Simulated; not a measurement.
Reactions of GaH6NSSi, SMILES `N[SiH](S)[GaH2]`.

Isolated molecules relaxed with PBE0-D4/def2-TZVP; ΔE leaves out vibrations. CCSD(T)/CBS adds triple-zeta CCSD(T) − MP2 to the extrapolated MP2 energy (def2 sets, frozen cores). This one scheme is used for every species. DFT in def2-TZVPP. For Ga, Ge outer-core shells are correlated without core-valence functions, which leaves a few kJ/mol of doubt a bond. Scalar relativity is left out up to krypton. Each species was taken in one conformer, which may not be the lowest. Close contacts that the SMILES don't draw, and that count in the energies: Ga···S 2.70 Å in `N[SiH](S)[GaH2]`.

| reaction | revPBE-D4 (kJ/mol) | CCSD(T)/def2-SVP (kJ/mol) | B2PLYP (kJ/mol) | HF/CBS(def2) (kJ/mol) | CCSD(T)/CBS(def2) (kJ/mol) |
| --- | --- | --- | --- | --- | --- |
| `N[SiH](S)[GaH2]` + H₂ → `S[SiH2][GaH2]` + NH₃ | 42 | 24 | 30 | -1 | 37 |
| `N[SiH](S)[GaH2]` + H–F → `N[SiH](F)S` + `[GaH3]` | -112 | -134 | -150 | -198 | -133 |
| `N[SiH](S)[GaH2]` + `C[SiH](F)S` → `C[SiH](N)[GaH2]` + `F[SiH](S)S` | 27 | 30 | 22 | 3 | 25 |
| `N[SiH](S)[GaH2]` + `CCN` → `CC[NH][GaH2]` + `N[SiH2]S` | -23 | -50 | -48 | -70 | -43 |
| `N[SiH](S)[GaH2]` → `[GaH3]` + `N[Si]S` | 134 | 117 | 119 | 91 | 137 |
| `N[SiH](S)[GaH2]` + NH₃ → `N[SiH](N)S` + `[GaH3]` | -31 | -43 | -55 | -95 | -47 |
| `N[SiH](S)[GaH2]` + `[NH2][GeH2][F]` → `[F][GeH2][GaH2]` + `N[SiH](N)S` | -51 | -41 | -65 | -92 | -59 |
| `N[SiH](S)[GaH2]` + CH₄ → `C[SiH](N)[GaH2]` + H₂S | 90 | 83 | 80 | 56 | 83 |
| `N[SiH](S)[GaH2]` + `CC=O` → `C[C](=O)[GaH2]` + `N[SiH2]S` | 44 | 40 | 31 | 15 | 36 |
| `N[SiH](S)[GaH2]` + HCl → `N[SiH](S)Cl` + `[GaH3]` | -77 | -85 | -98 | -136 | -89 |

Largest T1 diagnostic: 0.017, for `C[C](=O)[GaH2]`.

Wall times of runs on species here (2 to 12 atoms): revPBE-D4/def2-TZVPP single point (23 runs), 0.1 to 3.9 s each on 2 to 4 threads; PBE0-D4/def2-TZVP vibrational analysis (23 runs), 0.15 s to 5.7 min each on 2 to 4 threads, plus one NVIDIA H100 GPU for one of the runs. They ran on various AMD EPYC, Arm Neoverse and Intel Xeon processors (where recorded). Some hosts and some GPUs were shared, so the times are rough. The program was a development build.
